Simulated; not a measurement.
F2+, 7 electrons, occupied as 1s1 2s2 2p3 3d1 (not the ground configuration). Method: Dirac Kohn-Sham, PBE, spin-unpolarised, spherical densities, point nucleus; open shells fill j = l - 1/2 first; computed with a radial shooting solver on a logarithmic mesh with Libxc functionals.

Normalised radial functions P(r) = r R(r) (large component), r in bohr:

```
   r/bohr * 2s1/2 (the largest magnitude, 1.15, reaches the edge; | marks zero)
  0.01848                             |    *
  0.02368                             |      *
   0.0301                             |       *
  0.03827                             |        *
  0.04865                             |          *
  0.06185                             |           *
  0.07862                             |            *
  0.09995                             |           *
   0.1271                             |          *
   0.1615                             |       *
   0.2053                             |  *
   0.2631                         *   |
   0.3345                 *           |
   0.4252          *                  |
   0.5406    *                        |
   0.6872  *                          |
   0.8736    *                        |
    1.111          *                  |
    1.412                 *           |
    1.795                       *     |
    2.282                           * |
      2.9                            *|
    3.717                             *
    4.725                             *
    6.007                             *
    7.636                             *
    9.707                             *
```

2s1/2: eigenvalue -88.444 eV, 1 radial node at r = 0.232 bohr, <r> = 0.832 bohr, 90 % of the charge inside 1.30 bohr.

The calculation behind this took 0.05 s (wall time) on one thread (processor not recorded).
